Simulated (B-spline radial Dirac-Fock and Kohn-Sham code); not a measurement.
Model: Dirac-Fock (average of configuration) total-energy differences with a finite nucleus, the Breit interaction including its frequency dependence, and self-energy and vacuum-polarisation corrections. Program: a B-spline atomic structure program. No correlation.

Question: Identify the element and charge state from the binding energies below (tabulated ground configuration; the least bound level is included).

| level | binding energy (eV) |
| --- | --- |
| 2s | 41183.6 |
| 2p1/2 | 40116.6 |
| 3s | 14115.0 |
| 3p1/2 | 13627.7 |
| 4s | 6573.8 |
| 4p3/2 | 5529.0 |
| 4d | 5118.3 |

Answer: Ds⁶⁹⁺: Z = 110 with 41 electrons, [Kr] 4d5.

Question: Identify the element and charge state from the binding energies below (tabulated ground configuration; the least bound level is included).

| level | binding energy (eV) |
| --- | --- |
| 2p1/2 | 19429.5 |
| 2p3/2 | 16710.1 |
| 3s | 6527.4 |
| 3p3/2 | 5571.0 |
| 3d3/2 | 5063.7 |
| 4s | 2898.9 |
| 4d | 2308.5 |

Answer: Rn⁴⁴⁺: Z = 86 with 42 electrons, [Kr] 4d6.

Question: An atom or ion in its tabulated ground configuration has these computed binding energies (the last is its least bound level). Which is it?

```
level  binding energy (eV)
    K              56435.6
   L1              12837.6
   L2              12441.7
   L3              11673.1
```

Answer: Tb⁵⁵⁺: Z = 65 with 10 electrons, [He] 2s2 2p6. The hydrogen-like estimate √(E/Ry) = 64.4 for the K level lies 0.6 below Z (screening lowers it, relativity raises it); the outermost level, at 11673.1 eV, fixes the charge.
